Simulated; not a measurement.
```xyz
8

C     0.242    1.621   -0.200
S     1.370    0.338    0.441
Zn    0.126   -1.412    0.433
O    -0.921   -2.842    0.540
H     0.815    2.548   -0.215
H    -0.085    1.401   -1.215
H    -0.622    1.759    0.447
H    -0.926   -3.412   -0.230
```

Charge 0, multiplicity 1.

(1) List the PBE0/def2-TZVPP orbital energies in eV. (Best estimate.)

Results:

(1) The calculation gave: Occupied: -9459.42, -2422.08, -1152.93, -1015.28, -1015.27, -1015.18, -521.98, -279.03, -217.39, -161.24, -161.14, -161.04, -133.74, -89.57, -89.55, -89.42, -26.65, -21.56, -17.73, -15.26, -14.89, -14.83, -14.82, -14.82, -12.27, -12.25, -12.11, -10.42, -9.22, -8.37, -8.10, -6.86. Lowest empty: -0.88, -0.40, 0.11, 1.59, 1.83, 2.61, 2.85, 3.43.
